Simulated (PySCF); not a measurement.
## Electric field gradients of SMILES C[N+]#[C-]->[In]([Cl])([Cl])[Cl], C$_{2}$H$_{3}$Cl$_{3}$InN

Geometry:
```
atom   x (Å)   y (Å)   z (Å)
 In1   0.199   0.037  -2.542
  C2   0.100   0.007  -0.195
  N3  -0.005  -0.018   0.957
  C4  -0.148  -0.051   2.358
  H5  -1.216  -0.088   2.613
  H6   0.301   0.853   2.792
  H7   0.356  -0.943   2.755
 Cl8   2.519   0.065  -2.894
 Cl9  -1.001   2.015  -2.917
Cl10  -0.981  -1.954  -2.924
```

Method: field gradients with picture change at PBE0/pcSseg-1 (x2c-TZVPall-2c with s functions decontracted on In), two-component X2C with spin–orbit coupling (screened-nuclear two-electron part), gas phase, finite nuclei, PBE0-D3(BJ)/def2-SVP geometry; PySCF 2.14.0.

Quadrupole moments (barn): 115In 0.77, 35Cl -0.08165, 14N 0.02044.

Question: Give Vzz, the asymmetry η and eQq/h.

Answer: 
```csv
nucleus,atoms,Vzz (au),η,eQq/h (MHz)
115In,In1,1.945,0.05,351.9
35Cl,Cl8/Cl9/Cl10,2.158,0.06,-41.4
14N,N3,0.056,0.06,0.27
```

Question: Where would the pure NQR of 35Cl at Cl8/Cl9/Cl10 lie?

Answer: I = 3/2: ν = ½|eQq/h|(1 + η²/3)^½ = 21 MHz, an estimate for the free molecule; solids mostly lie some per cent lower.

Question: What do the heavy atoms' gradients become without picture change?

Answer: 
```
atoms  with picture change  without
  In1                1.945    2.155
```

Vzz in au. Without picture change the untransformed operator acts on decoupled orbitals, whose amplitude near the nucleus is too large.

The PySCF run behind this (10 atoms in its input) took 2.8 min of wall time on one thread of AMD EPYC 9R14, with a peak memory of 1.6 GiB. The host was shared with other jobs, which can slow a run.
